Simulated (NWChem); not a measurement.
```tsv
	SMILES	formula	geometry optimised at
A	[GeH3][Mg][F]	MgGeH3F	PBE0/def2-SVP
B	[F][Zn][GeH3]	ZnGeH3F	PBE0/def2-SVP
C	[OH][AlH][Br]	AlH2OBr	PBE0/def2-SVP
D	[OH][AlH][I]	AlH2OI	PBE0/def2-SVP
```

Question: Rank by lowest singlet excitation energy, lowest first, as NWChem gives it at B3LYP/def2-SVPD, TDA; def2 core potentials past Kr. Flexible species stand in one conformer each, which need not be the lowest.

Answer: D (5.24 eV), A (5.51 eV), C (6.08 eV), B (6.52 eV)
